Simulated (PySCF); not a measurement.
C4H4FO2S (charge -1).
Structure used (PBE0-D3(BJ)/def2-SVP), in Å, numbered top down from 1:
```
atom  x, y, z in Å
C1     2.2366    1.3160    0.0197
C2     1.3061    0.5485    0.1794
C3     0.1709   -0.3107    0.4097
C4    -0.3698   -1.0088   -0.8028
F5     0.4694   -1.2311    1.4066
S6    -1.3709    0.7700    1.0872
O7    -2.3850   -0.3391    1.2090
O8    -1.5847    1.6492   -0.1176
H9     3.0358    2.0151   -0.1305
H10    0.3519   -1.7256   -1.2273
H11   -0.6357   -0.2443   -1.5468
H12   -1.2959   -1.5190   -0.4906
```

Method: PySCF 2.14.0, PBE0-D3(BJ)/def2-SVP geometry optimisation, gas phase.

Take the most abundant isotopes and a rigid rotor. The values belong to one conformer with, in the numbering `[CH:1]#[C:2][C@@:3]([CH3:4])([F:5])[S@:6](=[O:7])[O-:8]`, C2–C3–S6–O7 179°.

**Question.** What are A, B and C (GHz)?

**Answer.** Ia = 200.80, Ib = 334.41, Ic = 412.77 u·Å²; 505379 MHz·u·Å²/I gives 2517, 1511 and 1224 MHz, that is A = 2.5168, B = 1.5113, C = 1.2244 GHz.

**Question.** What kind of rotor is it?

**Answer.** An asymmetric top; Ray's κ = -0.556.

**Question.** Is it planar, by Δ = Ic − Ia − Ib?

**Answer.** Not planar: Δ = Ic − Ia − Ib = -122.44 u·Å². For a rigid frame Δ = −2 Σ m c², so Σ m c² = 61.22 u·Å² lies off the ab plane: 11.39 from hydrogen and 49.83 from heavier atoms. The atom farthest from that plane is 2.14 Å away.

**Question.** Give the other two planar moments, Paa and Pbb, and the rms extents of the mass along the axes.

**Answer.** Paa = Σ m a² = (Ib + Ic − Ia)/2 = 273.18 and Pbb = Σ m b² = (Ia + Ic − Ib)/2 = 139.58 u·Å². With the mass M = 134.99 u, the rms extents √(P/M) along a, b and c are 1.42, 1.02, 0.67 Å.

**Question.** Where do the levels up to J = 5 lie, in K?

**Answer.** Above 0(0,0), as E/k:
J = 1: 1(0,1) 0.131, 1(1,1) 0.180, 1(1,0) 0.193
J = 2: 2(0,2) 0.391, 2(1,2) 0.428, 2(1,1) 0.470, 2(2,1) 0.614, 2(2,0) 0.617
J = 3: 3(0,3) 0.776, 3(1,3) 0.800, 3(1,2) 0.882, 3(2,2) 1.008, 3(2,1) 1.021, 3(3,1) 1.285, 3(3,0) 1.286
J = 4: 4(0,4) 1.279, 4(1,4) 1.293, 4(1,3) 1.429, 4(2,3) 1.531, 4(2,2) 1.565, 4(3,2) 1.815, 4(3,1) 1.817, 4(4,1) 2.197, 4(4,0) 2.197
J = 5: 5(0,5) 1.900, 5(1,5) 1.907, 5(1,4) 2.106, 5(2,4) 2.182, 5(2,3) 2.252, 5(3,3) 2.477, 5(3,2) 2.485, 5(4,2) 2.859, 5(4,1) 2.860, 5(5,1) 3.350, 5(5,0) 3.350
The levels of one J sum to (2J + 1)J(J + 1)(A + B + C)/3.

**Question.** Which types of transition are allowed, and where do some lines up to J = 5 fall?

**Answer.** The dipole components (about the centre of mass, as the species is charged) are |μa| = 3.96 D, |μb| = 0.67 D, |μc| = 0.19 D. Intensities carry the squares of the components, which stand as 1.00 : 0.03 : 0.00 (a : b : c). Some lines, for components of 0.1 D or more:

```csv
type,branch,"J(Ka,Kc)",MHz,lower level (cm⁻¹)
a,Q,"2(1,1) ← 2(1,2)",861,0.298
c,Q,"1(1,1) ← 1(0,1)",1006,0.091
c,Q,"3(2,2) ← 3(1,2)",2623,0.613
a,R,"1(0,1) ← 0(0,0)",2736,0.000
a,Q,"4(1,3) ← 4(1,4)",2826,0.899
a,R,"2(1,2) ← 1(1,1)",5184,0.125
b,R,"2(2,0) ← 1(1,1)",9115,0.125
b,R,"5(0,5) ← 4(1,4)",12629,0.899
c,R,"4(1,3) ← 3(0,3)",13617,0.539
b,R,"5(2,4) ← 4(1,3)",15695,0.993
b,R,"5(3,3) ← 4(2,2)",19009,1.088
b,R,"5(5,1) ← 4(4,0)",24027,1.527
```

**Question.** Estimate the classical rotational partition function at 25 K, 200 K and 298.15 K.

**Answer.** Point group C1, symmetry number σ = 1; q = (√π/σ)·√((kT/h)³/(ABC)), k/h = 20836.6 MHz/K: 9770 at 25 K, 221000 at 200 K, 402000 at 298.15 K.

Not checked by PBE0-D3(BJ)/def2-SVP frequencies. Constants of a rigid frame at the computed geometry: no zero-point averaging, no centrifugal distortion. A rigid rotor knows nothing of internal rotation, which can split or shift real lines.

Timing: the PBE0-D3(BJ)/def2-SVP geometry optimisation behind this (12 atoms in its input) took 99 s on one thread of Arm Neoverse V1, with a peak memory of 0.53 GiB. The host was shared with other jobs.
